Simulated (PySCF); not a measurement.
A series of derivatives of COC(=S)O[SiH3]

Parent skeleton `[CH3:1][O:2][C:3](=[S:4])[O:5][SiH3:6]`; one hydrogen on atom 1 is replaced by X. Hydrogens on one atom are averaged.

How the numbers were obtained: σ from GIAO-PBE0/pcSseg-1, GFN2-xTB geometry, in PySCF 2.14 (one conformer, gas phase, equivalent nuclei averaged, non-relativistic).

δ = σ(ref) − σ, references computed at the same level: $^{13}$C (σref 186.93) and $^{29}$Si (σref 349.16) and $^{1}$H (σref 31.72) against TMS; H2O for $^{17}$O (σref 336.08); $^{33}$S (σref 503.73) vs CS2.

Parent (X = H): C1 61.5, O2 227.2, C3 205.5, S4 153.2, O5 210.8, Si6 -41.4, H(C1) 4.16, H(Si6) 4.89 ppm. Effects are Δδ = δ(X) − δ(H), positive for deshielding.

(1) Give Δδ (ppm) for X = vinyl, SCH3, OCH3, COOCH3, nPr, COOH, OSiH3, SO2CH3, cPr.

(2) Which position responds most, and to which substituents?

Answers

(1) 
```tsv
X	SMILES	C1	O2	C3	S4	O5	Si6	H(C1)	H(Si6)
vinyl	C=CCOC(=S)O[SiH3]	+18.0	+13.2	-8.3	+30.2	-29.6	+2.7	+0.77	-0.08
SCH3	CSCOC(=S)O[SiH3]	+19.2	+21.1	-7.9	+37.0	-27.9	+3.9	+0.99	-0.04
OCH3	COCOC(=S)O[SiH3]	+42.4	+30.4	-11.5	+40.0	-27.2	+3.1	+1.41	-0.05
COOCH3	COC(=O)COC(=S)O[SiH3]	+11.1	+6.2	+0.3	-0.6	+5.3	+0.5	+1.03	+0.06
nPr	CCCCOC(=S)O[SiH3]	+16.2	+17.3	-7.7	+32.1	-30.7	+2.0	+0.14	-0.09
COOH	O=C(O)COC(=S)O[SiH3]	+8.3	-2.4	-6.8	+29.6	-25.4	+5.2	+0.99	+0.05
OSiH3	[SiH3]OCOC(=S)O[SiH3]	+29.5	+37.1	-6.6	-3.5	-20.4	+4.8	+2.10	+0.06
SO2CH3	CS(=O)(=O)COC(=S)O[SiH3]	+23.5	-31.8	-5.2	+62.5	+3.3	+4.0	+0.73	+0.03
cPr	[SiH3]OC(=S)OCC1CC1	+21.0	+19.2	-7.7	+29.6	-29.9	+2.2	-0.03	-0.04
```

(2) O2: from -31.8 ppm with SO2CH3 to +37.1 ppm with OSiH3.

Experimental scales use liquid or dissolved standards, which lie at an offset from isolated H2O (liquid H2O: subtract about 36 ppm).

Run times: 10 timed runs behind this (PBE0/pcSseg-1 NMR shielding; inputs of 12 to 21 atoms) needed 16 s to 2 min of wall time each (median 70 s), on one thread of Arm Neoverse N1 or Arm Neoverse V2. The hosts were shared, so the times are rough.
